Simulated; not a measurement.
B₂H₈Si₂, SMILES `B[SiH](B)[SiH3]`. Total charge 0; spin multiplicity 1.

```xyz
12

B     0.760   -1.615   -0.952
Si   -0.603   -0.211   -0.646
B    -1.738   -0.377    0.968
Si    0.889    1.404    0.248
H     1.251   -2.156   -0.005
H     1.159   -1.896   -2.043
H    -1.225    0.403   -1.853
H    -1.282   -0.901    1.941
H    -2.839    0.085    1.029
H     1.932    1.750   -0.755
H     1.547    0.868    1.467
H     0.149    2.646    0.601
```

(1) What are the harmonic wavenumbers in cm⁻¹ at PBE0-D4/def2-TZVP (finite differences of forces, unscaled)? (Estimate.)

(2) Is this a minimum?

(3) Give the ideal-gas thermochemistry at 298.15 K and 1 bar (rigid rotor, harmonic oscillator; point group Cs, symmetry number 1).

(4) Rotational constants (cm⁻¹)?

## Answers

(1) The program gave: 32, 74, 77, 146, 230, 261, 394, 451, 478, 529, 599, 654, 692, 716, 804, 857, 899, 904, 937, 942, 1149, 1161, 2203, 2213, 2223, 2236, 2583, 2588, 2678, 2679.

(2) Yes, all 30 modes are real.

(3) Zero-point energy 193.7 kJ/mol; H(298) − E = 219.4 kJ/mol; entropy 382.4 J/(mol·K), of which translation 164.4, rotation 111.5, vibration 106.5; G(298) − E = 105.4 kJ/mol. Modes under 100 cm⁻¹ are hindered rotations or soft bends, so the harmonic entropy is rough.

(4) 0.1549, 0.1064, 0.07633.

Wall-clock times of runs on this molecule (12 atoms): PBE0-D4/def2-TZVP relaxation, 54 s; PBE0-D4/def2-TZVP vibrational analysis, 3.3 min. They ran on 2 threads of Intel Xeon Platinum 8488C. The hosts were shared with other jobs. The program was a development build.
